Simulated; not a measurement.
Reactions of ClH₄NO₂Ti (`[NH2][Ti]([OH])([OH])[Cl]`).

Computed with an electronic-structure code on PBE0-D4/def2-TZVP structures; ΔE is electronic, products minus reactants. CCSD(T)/CBS is the MP2 limit (def2-TZVPP, def2-QZVPP) plus CCSD(T) − MP2 in def2-TZVPP, frozen cores. This one scheme is used for every species. DFT in def2-TZVPP. For Ti outer-core shells are correlated without core-valence functions, which leaves a few kJ/mol of doubt a bond. Scalar relativity is left out up to krypton. Each species was taken in one conformer, which may not be the lowest.

```
                                                                                 reaction  ωB97X-V (eV)
                    `[NH2][Ti]([OH])([OH])[Cl]` + HCl → `[NH2][Ti]([OH])([Cl])[Cl]` + H₂O         -0.29
`[NH2][Ti]([OH])([OH])[Cl]` + `F[SiH](Cl)Cl` → `[OH][Ti]([OH])([F])[Cl]` + `N[SiH](Cl)Cl`         -0.30
                      `[NH2][Ti]([OH])([OH])[Cl]` + H–F → `[OH][Ti]([OH])([F])[Cl]` + NH₃         -1.11
  `[NH2][Ti]([OH])([OH])[Cl]` + `CC1=C(F)C1` → `[NH2][Ti]([OH])([OH])[F]` + `CC1=C(Cl)C1`         -0.48
     `[NH2][Ti]([OH])([OH])[Cl]` + `CN=C(F)F` → `[NH2][Ti]([OH])([F])[Cl]` + `C/N=C(/O)F`         -0.84
                     `[NH2][Ti]([OH])([OH])[Cl]` + H₂O → `[OH][Ti]([OH])([OH])[Cl]` + NH₃         -0.59
                     `[NH2][Ti]([OH])([OH])[Cl]` + H–F → `[NH2][Ti]([OH])([F])[Cl]` + H₂O         -0.53
                     `[NH2][Ti]([OH])([OH])[Cl]` + HCl → `[OH][Ti]([OH])([Cl])[Cl]` + NH₃         -0.84
                    `[NH2][Ti]([OH])([OH])[Cl]` + H₂O → `[NH2][Ti]([OH])([OH])[OH]` + HCl          0.39
                   `[NH2][Ti]([OH])([OH])[Cl]` + NH₃ → `[NH2][Ti]([NH2])([OH])[OH]` + HCl          1.03
```

(1) Give the CCSD(T)/CBS values in the same order. (An estimate is asked.)

Largest T1 diagnostic: 0.024, for `[NH2][Ti]([OH])([Cl])[Cl]`.

## Answers

(1) Computed: -0.37, -0.13, -0.91, -0.45, -0.78, -0.49, -0.43, -0.83, 0.46, 1.01 eV.

Wall-clock times of runs on species here (2 to 11 atoms): CCSD(T)/def2-QZVPP single point (4 runs), 0.75 to 10 s each on 2 threads; wB97X-V/def2-TZVPP single point (19 runs), 0.4 to 13 s each on 2 to 4 threads; PBE0-D4/def2-TZVP relaxation (19 runs), 0.65 to 48 s each on 2 to 4 threads, plus one NVIDIA H100 GPU for one of the runs; CCSD(T)/def2-TZVPP single point (19 runs), 0.25 s to 5.5 min each on 2 to 4 threads, plus one NVIDIA H100 GPU for 2 of the runs. They ran on various AMD EPYC, Arm Neoverse and Intel Xeon processors (where recorded). Some hosts and some GPUs were shared, so the times are rough. The program was a development build.
